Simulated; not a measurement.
Values are calculated unless marked as measured or tabulated.
The platinum ion Pt33+, 45 electrons, occupied as [Ar] 3d10 4s1.5 4p6 4d9 5s0.5 (fractional occupations, a model configuration). Level of theory: scalar-relativistic Kohn-Sham, TASK exchange with Perdew-Wang LDA correlation, spin-unpolarised, spherical densities, finite nucleus; meta-GGA in the generalised Kohn-Sham scheme; Fermi nuclear charge, rms radius 5.427 fm (a radial shooting solver on a logarithmic mesh with Libxc functionals).

Local quantities along the radius. ELF = 1/(1 + alpha^2) is the electron localisation function; alpha = (tau - tau_W)/tau_unif compares the Pauli kinetic energy density with that of the uniform gas; r v_xc is r times the local exchange-correlation potential (hartree bohr, multiplicative part alone); -r V(r) is the screened charge that the Kohn-Sham potential presents (atomic units). tau is taken from the large components.

r (bohr),ELF,alpha,r v_xc,-r V(r)
0.001217,0.999,0.02427,-0.2556,77.60
0.001585,0.999,0.02659,-0.2692,77.42
0.002048,0.999,0.02999,-0.2895,77.20
0.002645,0.999,0.03513,-0.3152,76.92
0.003417,0.998,0.04313,-0.3442,76.56
0.004413,0.997,0.05609,-0.3733,76.09
0.005747,0.994,0.07923,-0.4009,75.49
0.007423,0.986,0.1208,-0.4350,74.76
0.009589,0.960,0.2031,-0.5226,73.91
0.01239,0.877,0.3753,-0.6950,72.96
0.016,0.656,0.7235,-0.7168,71.62
0.02083,0.393,1.242,-0.6281,69.84
0.02691,0.345,1.378,-0.7418,67.98
0.03477,0.518,0.9650,-0.8938,65.79
0.04491,0.709,0.6412,-1.016,63.20
0.05801,0.716,0.6305,-1.147,60.29
0.07554,0.492,1.017,-1.141,56.86
0.09758,0.359,1.336,-1.184,53.33
0.126,0.580,0.8514,-1.407,49.79
0.1628,0.742,0.5900,-1.528,46.24
0.2103,0.513,0.9748,-1.436,42.90
0.2717,0.219,1.887,-1.226,39.79
0.3538,0.650,0.7335,-1.569,37.46
0.457,0.768,0.5500,-1.654,35.73
0.5903,0.495,1.009,-1.403,34.67
0.7625,0.094,3.101,0.07778,32.97
0.985,0.025,6.199,-0.03863,33.04
1.283,0.017,7.496,-0.08235,33.08
1.657,0.004,14.97,-0.04686,33.05

On this mesh the ELF has minima near r = 0.024, 0.098, 0.27 bohr, which separate the shells, and maxima near 0.051 (0.74), 0.16 (0.74), 0.46 (0.77).

Run time: the calculation behind this took 0.11 s (wall time) on one thread (processor not recorded).
